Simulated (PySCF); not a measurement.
# Deuteron quadrupole couplings in `C=CCN=C1CCCC1`

Species: C8H13N.
Geometry (GFN2-xTB, Å), atoms numbered from 1 in this order:
```
atom  x, y, z in Å
C1     3.961    0.050   -1.139
C2     3.095    0.379   -0.201
C3     1.666    0.751   -0.456
N4     0.843    0.227    0.603
C5    -0.385    0.013    0.453
C6    -1.235   -0.517    1.575
C7    -2.532   -0.957    0.897
C8    -2.681    0.029   -0.261
C9    -1.253    0.210   -0.772
H10    3.687    0.022   -2.182
H11    4.983   -0.199   -0.911
H12    3.376    0.398    0.842
H13    1.352    0.419   -1.455
H14    1.585    1.848   -0.431
H15   -1.426    0.295    2.280
H16   -0.729   -1.314    2.117
H17   -2.423   -1.971    0.508
H18   -3.385   -0.938    1.573
H19   -3.062    0.981    0.115
H20   -3.362   -0.330   -1.033
H21   -1.000   -0.561   -1.506
H22   -1.086    1.184   -1.234
```

Level: PBE0/pcSseg-1 (PySCF, non-relativistic); Q(2H) = 0.00286 b; rigid geometry, the same for H and D, with no vibrational averaging.

**Question.** Rank these positions by the coupling χzz of a deuteron there, largest first.
A. H14 (methylene hydrogen)
B. H20 (methylene hydrogen)
C. H12 (vinylic hydrogen)
D. H10 (vinylic hydrogen)
E. H21 (methylene hydrogen)

**Answer.** D (226 kHz), C (219 kHz), B (209 kHz), E (204 kHz), A (194 kHz).

**Question.** What are Vzz, η and χzz (234.96 MHz × Q × Vzz) at all hydrogens?

**Answer.** 
```json
{"atom": "H10", "bonded to": "C1", "bond length (Å)": "1.078", "Vzz (au)": "0.3358", "η": "0.06", "χzz (kHz)": "226"}
{"atom": "H11", "bonded to": "C1", "bond length (Å)": "1.077", "Vzz (au)": "0.3397", "η": "0.05", "χzz (kHz)": "228"}
{"atom": "H12", "bonded to": "C2", "bond length (Å)": "1.080", "Vzz (au)": "0.3263", "η": "0.05", "χzz (kHz)": "219"}
{"atom": "H13", "bonded to": "C3", "bond length (Å)": "1.099", "Vzz (au)": "0.2874", "η": "0.06", "χzz (kHz)": "193"}
{"atom": "H14", "bonded to": "C3", "bond length (Å)": "1.100", "Vzz (au)": "0.2884", "η": "0.03", "χzz (kHz)": "194"}
{"atom": "H15", "bonded to": "C6", "bond length (Å)": "1.093", "Vzz (au)": "0.3054", "η": "0.00", "χzz (kHz)": "205"}
{"atom": "H16", "bonded to": "C6", "bond length (Å)": "1.088", "Vzz (au)": "0.3119", "η": "0.00", "χzz (kHz)": "210"}
{"atom": "H17", "bonded to": "C7", "bond length (Å)": "1.091", "Vzz (au)": "0.3053", "η": "0.00", "χzz (kHz)": "205"}
{"atom": "H18", "bonded to": "C7", "bond length (Å)": "1.089", "Vzz (au)": "0.3119", "η": "0.00", "χzz (kHz)": "210"}
{"atom": "H19", "bonded to": "C8", "bond length (Å)": "1.092", "Vzz (au)": "0.3043", "η": "0.01", "χzz (kHz)": "204"}
{"atom": "H20", "bonded to": "C8", "bond length (Å)": "1.090", "Vzz (au)": "0.3103", "η": "0.01", "χzz (kHz)": "209"}
{"atom": "H21", "bonded to": "C9", "bond length (Å)": "1.094", "Vzz (au)": "0.3033", "η": "0.01", "χzz (kHz)": "204"}
{"atom": "H22", "bonded to": "C9", "bond length (Å)": "1.091", "Vzz (au)": "0.3088", "η": "0.02", "χzz (kHz)": "208"}
```

**Question.** How does χzz go with the bond length over the 13 C–H bonds?

**Answer.** A straight-line fit has a slope of -14.4 kHz for each 0.01 Å, with a correlation coefficient of -0.99, over lengths from 1.077 to 1.100 Å. The longer bonds have the smaller couplings here.

Isolated species at its GFN2-xTB geometry (one conformer only). GFN2-xTB bond lengths can be off by several hundredths of an ångström, more for odd bonds, and the gradients follow them. With so small a basis the couplings can be 20 % off.

The PBE0/pcSseg-1 NMR shielding run behind this (22 atoms in its input) took 42 s of wall time on one thread of Arm Neoverse V1, with a peak memory of 0.89 GiB. The host was shared, so the time is rough.
